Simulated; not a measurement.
All-electron atom: Np2+ in [Rn] 5f5.

Calculated with a radial shooting solver on a logarithmic mesh with Libxc functionals: Dirac Kohn-Sham, PBE, spin-unpolarised, spherical densities, finite nucleus; open shells are shared between the two j in proportion to 2j + 1; Fermi nuclear charge, rms radius 5.7436 fm.

Energy parts (eV):
| part | energy |
|---|---|
| total | -785303.56 |
| kinetic | 965892.21 |
| electron-nucleus | -2029524.11 |
| Hartree | 291607.52 |
| exchange-correlation | -13279.18 |

Orbitals (lengths in bohr, moments of r in powers of bohr):
orbital     occ.  eigenvalue (eV)      <r^2>       <r^4>      <r>
1s1/2          2        -118744.4  0.0002542   1.853e-07  0.01344
2s1/2          2        -22277.98   0.003737  0.00002500  0.05562
2p1/2          2        -21514.01   0.002565  0.00001422  0.04494
2p3/2          4        -17475.35   0.003729  0.00002734  0.05531
3s1/2          2        -5650.989    0.02417   0.0008884   0.1448
3p1/2          2        -5298.034    0.02167   0.0007506   0.1359
3p3/2          4        -4364.878    0.02778    0.001208   0.1545
3d3/2          4        -3799.180    0.02081   0.0007626   0.1332
3d5/2          6        -3610.906    0.02244   0.0008735   0.1387
4s1/2          2        -1456.383     0.1119     0.01794   0.3146
4p1/2          2        -1295.743     0.1113     0.01819   0.3126
4p3/2          4        -1051.154     0.1386     0.02800   0.3493
4d3/2          4        -793.6035     0.1377     0.02922   0.3456
4d5/2          6        -748.7483     0.1463     0.03290   0.3566
4f5/2          6        -410.1156     0.1392     0.03449   0.3448
4f7/2          8        -398.3177     0.1434     0.03654   0.3502
5s1/2          2        -332.5090     0.4784      0.3209   0.6541
5p1/2          2        -269.4938     0.5185      0.3838   0.6794
5p3/2          4        -210.9432     0.6464      0.5976   0.7588
5d3/2          4        -118.3083     0.8186       1.015   0.8487
5d5/2          6        -109.6260     0.8744       1.161   0.8771
5f5/2    2.14286         -14.7098      2.580       15.43    1.436
5f7/2    2.85714         -13.8092      2.778       18.21    1.486
6s1/2          2         -59.9020      2.362       8.030    1.454
6p1/2          2         -41.8816      2.980       13.20    1.628
6p3/2          4         -32.6621      3.933       23.15    1.870

The highest occupied level is 5f7/2 at -13.809 eV. Summed over all electrons, <r^2> = 57.84 bohr^2, which gives a Langevin (diamagnetic) susceptibility term of -45.8 x 10^-6 cm^3/mol. For comparison, the ionisation energy in NIST's Atomic Spectra Database is 19.7 eV (semi-empirical). In exact Kohn-Sham theory the highest level is minus the ionisation energy, but local and semilocal functionals leave it too shallow, through self-interaction and a potential that decays too fast; potentials with the right tail come closer. The electron density at the nucleus is 6.755e+06 e/bohr^3. The density falls to 0.001 e/bohr^3 at r = 3.82 bohr.

Beside tabulated values, note that spin-unpolarised runs miss the spin-polarisation part of the exchange energy of open shells.

Time and hardware: the calculation behind this took 0.18 s of wall time on one thread (processor not recorded).
